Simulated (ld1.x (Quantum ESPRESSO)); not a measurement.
**Building the PAW potential for Mo (revPBE, fully relativistic).**

```json
{"Element": "molybdenum", "Generator": "ld1.x (Quantum ESPRESSO) 7.5", "Type": "PAW", "Functional": "revPBE", "Relativity": "fully relativistic", "Frozen core": "[Ar] 3d10", "Valence charge": "14", "Reference configuration": "4s2 4p6 4d5.5 5s0.5 5p0", "Partial waves": "4s (bound): rcut 1.45, rcutus 1.65 bohr; 5s (bound): rcut 1.45, rcutus 1.65 bohr; 4p (bound): rcut 1.75, rcutus 2.40 bohr; 5p (bound, empty): rcut 1.75, rcutus 2.40 bohr; 4d (bound): rcut 2.40, rcutus 2.60 bohr; 4d channel at 1.7 Ry: rcut 2.40, rcutus 2.60 bohr; 4f channel at -0.1 Ry: rcut 2.40, rcutus 2.95 bohr", "Local potential": "all-electron potential smoothed inside 2.30 bohr (lloc = -1)", "Core correction": "a·sin(br)/r model core, default radius (ld1.x builds one for every PAW set, though the input has nlcc=.false.)", "Augmentation charge": "PSQ, inside the norm-conserving radii"}
```

Open shells are filled in proportion to 2j + 1 (rel_dist='average').

All-electron outer shells of the reference configuration (revPBE, scalar-relativistic, ld1.x):

```
shell  level (eV)  outermost node (bohr)  outermost maximum (bohr)
   3p     -377.97                   0.17                      0.38
   3d     -219.66                      –                      0.32
   4s      -63.12                   0.51                      0.99
   4p      -37.33                   0.52                      1.08
   5s       -3.64                   1.35                      3.00
   4d       -2.90                   0.53                      1.40
   5p       -0.85                   1.55                      4.37
```

What the tests gave:

| Item | Value |
| --- | --- |
| Configuration tests | test run stopped at test 4 of 7 (negative rho) |
| Density cutoff estimated by the generator | 205 Ry |

The ghost test of this file was not conclusive.

Generation and tests took about 3.5 s on one core of a shared server CPU.
